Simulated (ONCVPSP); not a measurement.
## Logarithmic derivatives: calcium (Ca), ONCV

```json
{
 "Element": "calcium",
 "Generator": "ONCVPSP 4.0.1",
 "Type": "optimised norm-conserving Vanderbilt (ONCV)",
 "Functional": "PBE",
 "Relativity": "scalar-relativistic",
 "Frozen core": "[Ne]",
 "Valence charge": "10",
 "Reference configuration": "3s2 3p6 4s2",
 "Partial waves": "3s+4s: rc 1.55 bohr, ncon 5, nbas 10, qcut 7.1 1/bohr, 2 projectors; 3p: rc 1.70 bohr, ncon 4, nbas 7, qcut 8.2 1/bohr, 2 projectors, debl 0.8 Ha; d scattering state at 0.12 Ha: rc 1.35 bohr, ncon 3, nbas 7, qcut 6.1 1/bohr, 2 projectors, debl 2.4 Ha",
 "Local potential": "polynomial inside 1.00 bohr (lpopt 5, dvloc0 0 Ha)",
 "Core correction": "polynomial model core, fcfact 0.75"
}
```

In the p channel the program set the typed energies aside and used -1.029, 0.250 Ha. In the d channel the program set the typed energies aside and used 0.050, 2.450 Ha.

The phase is arctan(r·R′/R) of the radial function R(r), unwrapped; energies in Ha, scanned from -3 to 5 Ha. A pole is an energy at which the radial function vanishes at the test radius. The pseudo phase is shifted by a multiple of π to meet the all-electron one at the reference energy, and phase errors are pseudo minus all-electron; the curves can meet again beyond the range given. Levels narrower than the energy grid can be missing from the lists of poles.

For each channel, where are the poles, and over which energies does the pseudopotential scatter like the atom?

| channel | radius (bohr) | reference energy (Ha) | poles, all-electron | poles, pseudo | unbroken range about the reference energy with phases within 0.05 rad | phase error 1 Ha above the reference energy (rad) |
| --- | --- | --- | --- | --- | --- | --- |
| s | 1.57 | -0.14 | -0.75 | -0.75 | the whole range | -0.000 |
| p | 1.73 | -1.03 | -0.30 | -0.30 | the whole range | -0.000 |
| d | 1.37 | 0.05 | 1.94 | 1.94 | the whole range | -0.000 |

Phases in the d channel:

```tsv
E (Ha)	all-electron	pseudo
-2.98	1.101	1.099
-2.76	1.070	1.068
-2.54	1.033	1.031
-2.32	0.988	0.986
-2.10	0.932	0.930
-1.88	0.863	0.861
-1.66	0.774	0.772
-1.44	0.658	0.655
-1.22	0.503	0.500
-1.00	0.297	0.295
-0.78	0.037	0.035
-0.56	-0.258	-0.260
-0.34	-0.544	-0.546
-0.12	-0.786	-0.786
0.10	-0.973	-0.973
0.32	-1.114	-1.114
0.54	-1.222	-1.222
0.76	-1.306	-1.306
0.98	-1.374	-1.374
1.20	-1.430	-1.431
1.42	-1.478	-1.478
1.64	-1.520	-1.520
1.86	-1.558	-1.558
2.08	-1.594	-1.594
2.30	-1.627	-1.627
2.52	-1.660	-1.660
2.74	-1.693	-1.693
2.96	-1.728	-1.728
3.18	-1.764	-1.764
3.40	-1.804	-1.805
3.62	-1.850	-1.851
3.84	-1.903	-1.905
4.06	-1.967	-1.971
4.28	-2.048	-2.054
4.50	-2.152	-2.164
4.72	-2.293	-2.313
4.94	-2.486	-2.522
```

Cost: the ONCVPSP run behind this took 5 s of wall time on one thread (processor not recorded).
